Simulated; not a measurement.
The numbers below are computed, except where a source is named.
Species: Ts I. Configuration: [Rn] 5f14 6d10 7s2 7p3 7d2 (a chosen configuration; the ground configuration is not known).

Level of theory: Dirac Kohn-Sham, BLYP, spin-unpolarised, spherical densities, point nucleus; open shells fill j = l - 1/2 first (a radial shooting solver on a logarithmic mesh with Libxc functionals).

Energy parts (hartree):
part                        energy
total                  -53841.9467
kinetic                 85097.0544
electron-nucleus      -156878.5785
Hartree                 18719.4596
exchange-correlation     -779.8822

Orbitals (lengths in bohr, moments of r in powers of bohr; r(90%) holds 90 % of the orbital's charge):
| orbital | occ. | eigenvalue (hartree) | r(90%) |
|---|---|---|---|
| 1s1/2 | 2 | -8053.844 | 0.0171 |
| 2s1/2 | 2 | -1676.772 | 0.0593 |
| 2p1/2 | 2 | -1623.636 | 0.0497 |
| 2p3/2 | 4 | -1102.308 | 0.0692 |
| 3s1/2 | 2 | -453.8732 | 0.146 |
| 3p1/2 | 2 | -431.0211 | 0.139 |
| 3p3/2 | 4 | -303.7398 | 0.174 |
| 3d3/2 | 4 | -273.5827 | 0.154 |
| 3d5/2 | 6 | -253.4740 | 0.162 |
| 4s1/2 | 2 | -133.0431 | 0.301 |
| 4p1/2 | 2 | -122.3481 | 0.299 |
| 4p3/2 | 4 | -85.52639 | 0.364 |
| 4d3/2 | 4 | -70.70172 | 0.359 |
| 4d5/2 | 6 | -65.15829 | 0.375 |
| 4f5/2 | 6 | -45.77484 | 0.355 |
| 4f7/2 | 8 | -44.12028 | 0.362 |
| 5s1/2 | 2 | -36.56207 | 0.580 |
| 5p1/2 | 2 | -31.80475 | 0.593 |
| 5p3/2 | 4 | -20.90631 | 0.717 |
| 5d3/2 | 4 | -14.51967 | 0.763 |
| 5d5/2 | 6 | -13.05459 | 0.798 |
| 6s1/2 | 2 | -7.79677 | 1.15 |
| 6p1/2 | 2 | -6.00162 | 1.22 |
| 5f5/2 | 6 | -5.40897 | 0.924 |
| 5f7/2 | 8 | -5.07345 | 0.946 |
| 6p3/2 | 4 | -3.45371 | 1.53 |
| 6d3/2 | 4 | -1.43846 | 1.90 |
| 6d5/2 | 6 | -1.20885 | 2.04 |
| 7s1/2 | 2 | -1.08929 | 2.63 |
| 7p1/2 | 2 | -0.63772 | 3.11 |
| 7p3/2 | 1 | -0.31681 | 4.27 |
| 7d3/2 | 2 | -0.03671 | 9.37 |
| 7d5/2 | 0 | -0.03036 | 10.2 |

The highest occupied level is 7d3/2 at -0.999 eV. Summed over all electrons, <r^2> = 154.4 bohr^2, which gives a Langevin (diamagnetic) susceptibility term of -122 x 10^-6 cm^3/mol.

Run on one thread of a shared host, so times are rough (Arm Neoverse N1): 0.34 s of CPU time, 0.34 s wall, 14 iterations on 2728 mesh points.
